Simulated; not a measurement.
Rf C, 5 electrons, occupied as [He] 2s2 2p1. Method: scalar-relativistic Kohn-Sham, LDA (Slater exchange, Perdew-Wang correlation), spin-polarised, spherical densities, finite nucleus; open shells are filled with parallel spins first (spin-orbit coupling, left out, can overturn this in heavy ions); Fermi nuclear charge, rms radius 5.95 fm (estimated from 0.836 A^(1/3) + 0.57 fm); computed with a radial shooting solver on a logarithmic mesh with Libxc functionals.

Unscreened Slater integrals over Kohn-Sham orbitals (eV). They are taken over the spin-up orbitals. Empty in this configuration: 3s.

| integral | value |
|---|---|
| F0(2p,2p) | 564.28 |
| F2(2p,2p) | 264.47 |
| F0(2p,2s) | 546.75 |
| G1(2p,2s) | 321.07 |
| F0(2p,1s) | 775.36 |
| G1(2p,1s) | 145.36 |
| F0(2p,3s) | 287.29 |
| G1(2p,3s) | 32.109 |
| F0(2s,2s) | 539.22 |
| F0(2s,1s) | 779.65 |
| G0(2s,1s) | 90.367 |
| F0(2s,3s) | 285.78 |
| G0(2s,3s) | 26.384 |
| F0(1s,1s) | 2357.6 |
| F0(1s,3s) | 344.15 |
| G0(1s,3s) | 21.609 |
| F0(3s,3s) | 221.38 |

Derived for the open shells (J is the average intra-shell exchange parameter used in DFT+U). 2p: J = F2/5 = 52.89 eV.

Run time: the run behind this took 0.08 s of wall time on one thread (processor not recorded).
